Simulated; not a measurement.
Species: Np77+. Configuration: [Ne] 3s2 3p4.

Method: Dirac Kohn-Sham, PBE, spin-unpolarised, spherical densities, point nucleus; open shells are shared between the two j in proportion to 2j + 1; computed with a radial shooting solver on a logarithmic mesh with Libxc functionals.

Energy parts (eV):
total: -576439.34
kinetic: 750477.16
electron-nucleus: -1368573.88
Hartree: 47948.51
exchange-correlation: -6291.13

Orbitals (lengths in bohr, moments of r in powers of bohr; <r^-3> diverges for s and p1/2; r(90%) holds 90 % of the orbital's charge):
orbital,occ.,eigenvalue (eV),<r^-3>,<1/r>,r(90%)
1s1/2,2,-126064.7,-,125.6,0.0249
2s1/2,2,-29163.77,-,32.11,0.0870
2p1/2,2,-28449.16,-,31.90,0.0753
2p3/2,4,-24327.14,37630,23.32,0.0885
3s1/2,2,-11614.88,-,12.52,0.199
3p1/2,1.33333,-11350.91,-,12.40,0.190
3p3/2,2.66667,-10239.64,11120,10.04,0.211

The highest occupied level is 3p3/2 at -10239.6 eV. The density falls to 0.001 e/bohr^3 at r = 0.45 bohr.

The run behind this took 0.07 s (wall time) on one thread (processor not recorded).
